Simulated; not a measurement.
Ideal-gas functions of `OB1N[SiH2]1` at 500 K and 1 bar, from a frequency run at PBE0-D4/def2-TZVP.

Molar mass 72.94 g/mol, point group Cs (symmetry number 1), electronic degeneracy 1, moments of inertia 28.88, 129.442, 152.443 u Å². Harmonic wavenumbers (cm⁻¹, unscaled): 280, 327, 471, 572, 591, 594, 653, 679, 753, 946, 975, 1019, 1175, 1563, 2207, 2212, 3596, 3848.

Use S(trans) = R[1.5 ln M + 2.5 ln T − 1.1517]; rotational temperatures θ = 24.2544 K / I; S(rot) = R[ln(√π/σ · √(T³/θAθBθC)) + 1.5]; for each mode x = 1.438777 ν̃/T, S = R[x/(eˣ − 1) − ln(1 − e⁻ˣ)] and H = RT x/(eˣ − 1); 1 cm⁻¹ = 0.0119627 kJ/mol; R = 8.31446 J/(mol·K).

Question: By hand: the entropy, in J/(mol·K).

Answer: Translation 173.1. Rotation: θ = 0.8398, 0.1874, 0.1591 K, giving 110.1. Vibration, mode by mode: 10.33, 9.12, 6.40, 5.05, 4.83, 4.80, 4.19, 3.95, 3.34, 2.16, 2.02, 1.83, 1.28, 0.51, 0.11, 0.11, 0.00, 0.00, in all 60.0. Electronic 0.0. Sum 343.2 J/(mol·K).

Question: By hand: H − E and G − E in kJ/mol, counted from the electronic energy.

Answer: Zero-point energy ½ × 22461 × 0.0119627 = 134.3; thermal vibration 18.9; translation, rotation and pV give 4 RT = 16.6. H − E = 169.8 kJ/mol, and G − E = 169.8 − 500 × 343.2/1000 = -1.8 kJ/mol.

Vibration gives 17 % of the entropy. The sum counts one conformer and one mirror image; others add a mixing term.

Wall times of runs on this molecule (8 atoms): PBE0-D4/def2-TZVP relaxation, 25 s; PBE0-D4/def2-TZVP vibrational analysis, 90 s. They ran on 2 threads of Arm Neoverse V1. The hosts were shared with other jobs. The program was a development build.
